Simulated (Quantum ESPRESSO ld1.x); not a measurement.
Fm6+, 94 electrons, occupied as [Rn] 5f8.

All-electron calculation, non-relativistic Kohn-Sham, LDA (Slater exchange, Perdew-Zunger correlation), spin-unpolarised, spherical densities, point nucleus; relativity is left out, which matters for an element this heavy. Program: ld1.x of Quantum ESPRESSO 7.5.

Energy parts (Ry):
part                        energy
total                  -62533.7954
kinetic                 62518.3505
electron-nucleus      -147809.4858
Hartree                 23727.0619
exchange-correlation     -969.7220

Orbitals (lengths in bohr, moments of r in powers of bohr):
| orbital | occ. | eigenvalue (Ry) | <r^2> |
|---|---|---|---|
| 1s | 2 | -8781.45 | 0.0003053 |
| 2s | 2 | -1554.59 | 0.004657 |
| 2p | 6 | -1508.90 | 0.003411 |
| 3s | 2 | -407.355 | 0.02771 |
| 3p | 6 | -384.514 | 0.02516 |
| 3d | 10 | -341.696 | 0.01888 |
| 4s | 2 | -111.849 | 0.1209 |
| 4p | 6 | -100.981 | 0.1203 |
| 4d | 10 | -80.5922 | 0.1168 |
| 4f | 14 | -52.0733 | 0.1043 |
| 5s | 2 | -29.4383 | 0.4834 |
| 5p | 6 | -24.9705 | 0.5179 |
| 5d | 10 | -16.9944 | 0.6123 |
| 5f | 8 | -7.35584 | 0.9741 |
| 6s | 2 | -8.38461 | 2.130 |
| 6p | 6 | -6.96108 | 2.499 |

The highest occupied level is 6p at -94.710 eV. Summed over all electrons, <r^2> = 41.26 bohr^2, which gives a Langevin (diamagnetic) susceptibility term of -32.7 x 10^-6 cm^3/mol. Virial ratio -V/T = 2.00025. The density falls to 0.001 e/bohr^3 at r = 3.02 bohr. For comparison, the ionisation energy in NIST's Atomic Spectra Database is 93 eV (theoretical). In exact Kohn-Sham theory the highest level is minus the ionisation energy, but local and semilocal functionals leave it too shallow, through self-interaction and a potential that decays too fast; potentials with the right tail come closer.

Beside tabulated values, note that spin-unpolarised runs miss the spin-polarisation part of the exchange energy of open shells.

The run behind this needed 0.61 s (wall time) on one thread (processor not recorded).
